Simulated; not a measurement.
Computed with an electronic-structure code on PBE0-D4/def2-TZVP structures; ΔE is electronic, products minus reactants. CCSD(T)/CBS is the MP2 limit (def2-TZVPP, def2-QZVPP) plus CCSD(T) − MP2 in def2-TZVPP, frozen cores. DFT in def2-TZVPP. For Br outer-core shells are correlated without core-valence functions, which leaves a few kJ/mol of doubt a bond. Scalar relativity is left out up to krypton. One conformer a species, not always the lowest.

`CO[SiH2]Br` + `C[O][Zn][O][SiH3]` → `[SiH3]O[SiH2]Br` + `C[O][Zn][O]C`  (redistribution)

```json
{"level": "revPBE", "ΔE (kJ/mol)": "13.4"}
{"level": "HF/def2-QZVPP", "ΔE (kJ/mol)": "20.8"}
```

Task: What does CCSD(T)/CBS give? (Estimate.)

Result: The calculation gave: +18.6 kJ/mol. The listed levels differ from it by -5.2, 2.2 kJ/mol.

Largest T1 diagnostic among the species: 0.017.

From BLYP to BHLYP (50 % exact exchange), in def2-TZVPP and without D4, ΔE moves by +5.5 kJ/mol. At CCSD(T), def2-SVP lies +5.5 kJ/mol from the extrapolated value and def2-TZVPP +0.9 kJ/mol. Leaving LDA and LC-ωPBE aside and taking each functional with its dispersion term where it has one, the values, not all of them listed here, spread over 7.8 kJ/mol, from BLYP-D4 to PBE-QIDH.

CCSD(T)/CBS has its own doubt, a few kJ/mol and more with outer-core shells, so smaller differences from it don't rank the levels.

Wall-clock times of runs on species here: PBE0-D4/def2-TZVP vibrational analysis (4 runs), 53 s to 3 min each. They ran on 2 to 4 threads of various AMD EPYC, Arm Neoverse and Intel Xeon processors, plus one NVIDIA H100 GPU for 2 of the runs. Shared hosts and GPUs; development build.
